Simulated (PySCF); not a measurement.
# Telling isomers of C7H13O2P apart by NMR

A single conformation, isolated molecule, one averaged value for each set of equivalent atoms, no relativistic terms. PBE0/pcSseg-1 with gauge-including orbitals; GFN2-xTB geometry; PySCF 2.14.0 with density-fitted response routines.

References, each an isolated molecule treated in the same way: 1H and 13C vs TMS. Splittings of carbon signals by F and P are missing where no couplings were computed. Where no couplings were computed, multiplicities follow the n + 1 count of equivalent neighbours, and m marks all less simple cases (inequivalent or close neighbours, rings, F or P nearby). Shifts are as computed. Against solution values, carbons near 30 ppm lie about +3 ppm off and those near 130 ppm about +5 ppm. Of 1211 compounds with measured shifts, 218 miss one by over three times the rms of a fit or turn the order of signals round; such compounds aren't used in these exercises. OH and NH positions are gas-phase values without hydrogen bonding to other molecules.

(1) Tabulate the signals of `C=C(C)P1(=O)CCOCC1`, `CC#C[P@@](=O)(O)C(C)(C)C` and their relative energies.

(2) What is the quickest way to tell C=C(C)P1(=O)CCOCC1 from CC#C[P@@](=O)(O)C(C)(C)C?

Results:

(1) 
| SMILES | carbon types | δC | δH | E rel. (kcal/mol) |
| --- | --- | --- | --- | --- |
| C=C(C)P1(=O)CCOCC1 | 1×C 5×CH2 1×CH3 | 158.1, 127.0, 68.2, 36.4, 23.7 | 6.01 (m, 1H), 5.37 (m, 1H), 4.38 (m, 2H), 4.24 (m, 2H), 2.24 (m, 3H), 1.64 (m, 2H), 1.51 (m, 2H) | 2.0 |
| CC#C[P@@](=O)(O)C(C)(C)C | 3×C 4×CH3 | 105.6, 80.1, 38.2, 23.6, 5.2 | 2.37 (br s, 1H), 2.14 (s, 3H), 1.21 (m, 9H) | 0.0 |

Energies are electronic energies at PBE0/pcSseg-1 on these geometries, without zero-point or thermal terms, each for the one conformer computed, which needn't be the lowest.

(2) Both give the same number of carbon signals, but DEPT or the intensities differ. The first has a terminal =CH2 carbon at 127.0 ppm, the second an alkyne carbon (C) at 80.1 ppm. Their most deshielded carbons lie at 158.1 and 105.6 ppm. In the proton spectra the most deshielded non-exchanging signals are 6.01 (m, 1H) and 2.14 (s, 3H).

Of two timed runs behind this (PBE0/pcSseg-1 NMR shielding; inputs of 23 atoms), the shorter took 53 s of wall time and the longer 2.6 min, on one thread (processor not recorded).
